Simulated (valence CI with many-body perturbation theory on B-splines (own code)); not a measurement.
Results of a calculation; reference values are marked as such.
# Energy levels of Lv LXVII

Level of theory: configuration interaction combined with many-body perturbation theory (CI+MBPT): four valence electrons over a frozen Dirac-Fock core [Kr] 4d10, radial functions for each j: 7 s, 7 p, 7 d, 7 f, 4 g, 2 h, with the one-electron correlation potential Σ1 (screened to all orders), the two-electron term Σ2, the three-electron term Σ3, Breit, model QED; selected single and double excitations, second order for the rest, scaled by the run's own slope (own B-spline code, finite nucleus).

No measured spectrum was set against this ion. As an estimate, large intervals hold to a few tenths of a per cent, small ones and those within an open d or f shell to about a per cent. The list stops below the first excitations out of the core. The start configuration was taken from a lighter ion of the sequence.

Levels 1 to 45 of 107, with energies above the lowest level, (4f5/2^4) J=4. "Leading %" is the weight of the configuration and term that name the level; weights of strongly mixed levels are sums over their largest components and can fall short. In the jj column 3d3/2^4 stands for four electrons in 3d with j = 3/2.

| No. | Configuration | Term | J | E (eV) | Leading % | Second component | Leading jj |
| --- | --- | --- | --- | --- | --- | --- | --- |
| 1 | 4f4 | 3H | 4 | 0.00 | 41 | 31 % 4f4 5I | 4f5/2^4 (98 %) |
| 2 | 4f4 | 3F | 2 | 7.70 | 40 | 16 % 4f4 3D | 4f5/2^4 (99 %) |
| 3 | 4f4 | 3P | 0 | 25.39 | 61 | 23 % 4f4 5D | 4f5/2^4 (99 %) |
| 4 | 4f4 | 5I | 5 | 48.07 | 62 | 30 % 4f4 3H | 4f5/2^3 4f7/2 (99 %) |
| 5 | 4f4 | 5I | 4 | 52.23 | 38 | 20 % 4f4 3F | 4f5/2^3 4f7/2 (98 %) |
| 6 | 4f4 | 5F | 1 | 54.47 | 55 | 37 % 4f4 3D | 4f5/2^3 4f7/2 (99 %) |
| 7 | 4f4 | 3K | 6 | 55.32 | 43 | 20 % 4f4 5I | 4f5/2^3 4f7/2 (97 %) |
| 8 | 4f4 | 3L | 7 | 55.98 | 39 | 32 % 4f4 3K | 4f5/2^3 4f7/2 (99 %) |
| 9 | 4f4 | 3M | 8 | 56.42 | 36 | 28 % 4f4 1L | 4f5/2^3 4f7/2 (99 %) |
| 10 | 4f4 | 3G | 3 | 56.49 | 48 | 19 % 4f4 3F | 4f5/2^3 4f7/2 (100 %) |
| 11 | 4f4 | 5G | 2 | 57.10 | 37 | 18 % 4f4 3D | 4f5/2^3 4f7/2 (99 %) |
| 12 | 4f4 | 3F | 3 | 58.25 | 36 | 34 % 4f4 5G | 4f5/2^3 4f7/2 (100 %) |
| 13 | 4f4 | 3P | 2 | 60.42 | 30 | 22 % 4f4 1D | 4f5/2^3 4f7/2 (98 %) |
| 14 | 4f4 | 3I | 5 | 63.20 | 25 | 24 % 4f4 1H | 4f5/2^3 4f7/2 (99 %) |
| 15 | 4f4 | 3F | 4 | 67.90 | 30 | 27 % 4f4 1G | 4f5/2^3 4f7/2 (99 %) |
| 16 | 4f4 | 5D | 1 | 71.97 | 54 | 46 % 4f4 3P | 4f5/2^3 4f7/2 (99 %) |
| 17 | 4f4 | 3H | 6 | 75.82 | 28 | 26 % 4f4 1I | 4f5/2^3 4f7/2 (98 %) |
| 18 | 4f4 | 3G | 4 | 76.29 | 26 | 21 % 4f4 3H | 4f5/2^3 4f7/2 (96 %) |
| 19 | 4f4 | 3F | 3 | 80.86 | 29 | 19 % 4f4 3D | 4f5/2^3 4f7/2 (96 %) |
| 20 | 4f4 | 3H | 5 | 81.02 | 28 | 24 % 4f4 3G | 4f5/2^3 4f7/2 (94 %) |
| 21 | 4f4 | 5D | 2 | 81.24 | 25 | 21 % 4f4 3P | 4f5/2^3 4f7/2 (95 %) |
| 22 | 4f4 | 5I | 6 | 100.05 | 66 | 19 % 4f4 3K | 4f5/2^2 4f7/2^2 (98 %) |
| 23 | 4f4 | 5I | 7 | 104.34 | 43 | 31 % 4f4 3L | 4f5/2^2 4f7/2^2 (98 %) |
| 24 | 4f4 | 3M | 8 | 105.82 | 39 | 35 % 4f4 3K | 4f5/2^2 4f7/2^2 (98 %) |
| 25 | 4f4 | 5I | 5 | 106.97 | 23 | 21 % 4f4 3G | 4f5/2^2 4f7/2^2 (98 %) |
| 26 | 4f4 | 3H | 4 | 107.00 | 24 | 22 % 4f4 5F | 4f5/2^2 4f7/2^2 (99 %) |
| 27 | 4f4 | 5F | 2 | 108.34 | 62 | 31 % 4f4 1D | 4f5/2^2 4f7/2^2 (99 %) |
| 28 | 4f4 | 3G | 3 | 108.94 | 42 | 28 % 4f4 5F | 4f5/2^2 4f7/2^2 (100 %) |
| 29 | 4f4 | 3M | 9 | 110.53 | 74 | 26 % 4f4 3L | 4f5/2^2 4f7/2^2 (100 %) |
| 30 | 4f4 | 3P | 1 | 110.53 | 62 | 27 % 4f4 5F | 4f5/2^2 4f7/2^2 (99 %) |
| 31 | 4f4 | 5S | 2 | 110.83 | 44 | 20 % 4f4 1D | 4f5/2^2 4f7/2^2 (98 %) |
| 32 | 4f4 | 3L | 8 | 111.55 | 57 | 36 % 4f4 1L | 4f5/2^2 4f7/2^2 (99 %) |
| 33 | 4f4 | 3F | 4 | 112.32 | 40 | 22 % 4f4 5F | 4f5/2^2 4f7/2^2 (99 %) |
| 34 | 4f4 | 3I | 6 | 113.62 | 39 | 34 % 4f4 3H | 4f5/2^2 4f7/2^2 (99 %) |
| 35 | 4f4 | 3P | 0 | 113.74 | 89 | 10 % 4f4 5D | 4f5/2^2 4f7/2^2 (99 %) |
| 36 | 4f4 | 5G | 4 | 113.96 | 43 | 15 % 4f4 1G | 4f5/2^2 4f7/2^2 (96 %) |
| 37 | 4f4 | 3H | 5 | 113.97 | 33 | 30 % 4f4 3I | 4f5/2^2 4f7/2^2 (98 %) |
| 38 | 4f4 | 3F | 2 | 114.16 | 37 | 30 % 4f4 5G | 4f5/2^2 4f7/2^2 (99 %) |
| 39 | 4f4 | 3I | 7 | 115.19 | 33 | 31 % 4f4 1K | 4f5/2^2 4f7/2^2 (99 %) |
| 40 | 4f4 | 3F | 3 | 115.26 | 35 | 35 % 4f4 3D | 4f5/2^2 4f7/2^2 (98 %) |
| 41 | 4f4 | 1I | 6 | 116.44 | 33 | 27 % 4f4 3I | 4f5/2^2 4f7/2^2 (98 %) |
| 42 | 4f4 | 1N | 10 | 117.88 | 62 | 38 % 4f4 3M | 4f5/2^2 4f7/2^2 (99 %) |
| 43 | 4f4 | 3H | 4 | 120.06 | 40 | 30 % 4f4 3F | 4f5/2^2 4f7/2^2 (100 %) |
| 44 | 4f4 | 3H | 5 | 120.52 | 32 | 20 % 4f4 3I | 4f5/2^2 4f7/2^2 (96 %) |
| 45 | 4f4 | 3K | 6 | 121.52 | 42 | 26 % 4f4 3H | 4f5/2^2 4f7/2^2 (98 %) |

Where two levels of one J and parity lie close, their mixing, g and order are uncertain.

The ionisation energy to 4f3 4I°_9/2 of the next ion comes out as 4542.7 eV. All 107 levels together are meant to be complete up to 355.04 eV.

Timing: the calculation behind this took 86 s of wall time on one thread of Intel Xeon at 2.3 GHz. The host was shared, so the time is rough.
